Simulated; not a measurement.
`[CH3][SnH2][SiH2][InH][Cl]` + H₂ → `[CH3][SnH2][SiH3]` + `[Cl][InH2]` at 500 K and 1 bar (hydrogenolysis of the Si–In bond).

Calculated with an electronic-structure code (gas phase, PBE0-D4/def2-TZVP geometries, no zero-point term in ΔE). CCSD(T)/CBS adds triple-zeta CCSD(T) − MP2 to the extrapolated MP2 energy (def2 sets, frozen cores). This one scheme is used for every species. def2 core potentials past Kr. For In, Sn outer-core shells are correlated without core-valence functions, which leaves a few kJ/mol of doubt a bond. Each species was taken in one conformer, which may not be the lowest.

| species | CCSD(T)/CBS energy (Eh) | H − E (kJ/mol) | S (J/(mol·K)) |
| --- | --- | --- | --- |
| `[CH3][SnH2][SiH2][InH][Cl]` | -1195.61323 | 264.7 | 573.1 |
| H₂ | -1.17544 | 41.0 | 145.5 |
| `[CH3][SnH2][SiH3]` | -545.95552 | 243.6 | 429.7 |
| `[Cl][InH2]` | -650.81839 | 58.5 | 307.0 |

H − E and S are ideal-gas, rigid-rotor, harmonic terms from PBE0-D4/def2-TZVP, for one conformer and one mirror image of each species. For small species the MP2-based limit differs from directly extrapolated CCSD(T) by up to some mEh (0.8 for H₂); such offsets cancel only in part. 1 Eh = 2625.50 kJ/mol, R = 8.31446 J/(mol·K).

By hand: ΔE, ΔH, ΔS and ΔG.

ΔE = (-545.95552) + (-650.81839) − (-1195.61323) − (-1.17544) = 0.01476 Eh = 38.8 kJ/mol. Δ(H − E) = 243.6 + 58.5 − 264.7 − 41.0 = -3.6, so ΔH = 35.2 kJ/mol. ΔS = 429.7 + 307.0 − 573.1 − 145.5 = 18.1 J/(mol·K). ΔG = 35.2 − 500 × (18.1)/1000 = 26.2 kJ/mol.

By hand: the equilibrium constant, and the temperature at which ΔG would vanish if ΔH and ΔS stayed fixed.

log₁₀ K = −ΔG/(RT ln 10) = -2.7. ΔG = 0 at ΔH/ΔS = 1945 K, though so small a ΔS makes that figure unsure.

ΔH outweighs TΔS. A doubt of 5 kJ/mol in ΔE shifts log₁₀ K by 0.5 here. Other conformers and mirror images would add mixing entropy, several J/(mol·K) or more a flexible species. Modes under 60 cm⁻¹, often nearly free rotors, make the harmonic entropy too high. These are equilibria of isolated gas molecules and say nothing of rates. Largest T1 diagnostic: 0.014 (customary marks: 0.02 for closed shells, 0.045 for open ones).

Wall-clock times of runs on species here (2 to 13 atoms): PBE0-D4/def2-TZVP relaxation (4 runs), 0.15 s to 3.6 min each on 2 to 4 threads, plus one NVIDIA H100 GPU for one of the runs; PBE0-D4/def2-TZVP vibrational analysis (4 runs), 0.15 s to 2.5 min each on 2 to 4 threads, plus one NVIDIA H100 GPU for one of the runs. They ran on AMD EPYC 7R13 or Arm Neoverse V1 (where recorded). Some hosts and some GPUs were shared with other jobs. The program was a development build.
